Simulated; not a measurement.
```yaml
crystal:
  periodic: [false, false, false]
  atoms:
    - {symbol: As, position_ang: [0.667536, -1.977605, -0.666814]}
    - {symbol: Cu, position_ang: [-0.249598, 0.402784, -1.208286]}
    - {symbol: Cu, position_ang: [-1.783859, 1.086460, 0.628452]}
    - {symbol: Cu, position_ang: [1.971649, 0.020033, -0.359152]}
    - {symbol: Cu, position_ang: [-1.549932, -1.269085, -0.061482]}
    - {symbol: Cu, position_ang: [0.738599, 2.009842, 0.415155]}
    - {symbol: Cu, position_ang: [0.205594, -0.272439, 1.252138]}
basis:
  gaussian: {orbitals: def2-TZVPD}
total_charge: -1
magnetization: {spin_polarized: true, initial_magnetization: 2}
hamiltonian: {xc: pbe0, dispersion: d4}
scf: {omitted_lower_state_checks: [starts]}
output: {orbitals: {seedname: orbitals}}
```

```sh
$ dft run in.yaml --threads 4 --pin off --events-out ev --progress --plain --max-ram 4787MiB
```

Problem. Does this run fit into the memory that it is given?

Solution. No. It has 342 basis functions, and the program plans for 8 GiB where 5 GiB are given.

Timing: the PBE0-D4/def2-TZVPD single point behind this (7 atoms in its input) lasted 11 s of wall time on 4 threads of Arm Neoverse N1. The host was shared, and the program was a development build.
